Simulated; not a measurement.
Reactions of `[SiH3]N[SiH](Cl)Cl`.

Isolated molecules relaxed with PBE0-D4/def2-TZVP; ΔE leaves out vibrations. CBS: MP2 limit from def2 TZ/QZ plus the TZ coupled-cluster correction, frozen cores. This one scheme is used for every species. One conformer a species, not always the lowest.

Order these by ΔE at CCSD(T)/CBS, lowest first. (An estimate is asked.)
A. `[SiH3]N[SiH](Cl)Cl` + `O[SiH2]S` → `O[SiH2]S[SiH](Cl)Cl` + `N[SiH3]`
B. `[SiH3]N[SiH](Cl)Cl` + `C[SiH](N)O` → `C[SiH](N)O[SiH3]` + `N[SiH](Cl)Cl`
C. `[SiH3]N[SiH](Cl)Cl` + HCl → `Cl[SiH](Cl)Cl` + `N[SiH3]`
D. `[SiH3]N[SiH](Cl)Cl` + `F[SiH](F)S` → `F[SiH](F)S[SiH](Cl)Cl` + `N[SiH3]`

B (-12.4 kcal/mol), C (-3.8 kcal/mol), A (+1.9 kcal/mol), D (+4.2 kcal/mol).

Largest T1 diagnostic: 0.012, for `F[SiH](F)S`.

Wall times of runs on species here: PBE0-D4/def2-TZVP vibrational analysis (9 runs), 1.5 s to 2.9 min each. They ran on 2 to 4 threads of various AMD EPYC and Arm Neoverse processors (where recorded), plus one NVIDIA H100 GPU for one of the runs. Some shared hosts and GPUs; development build.
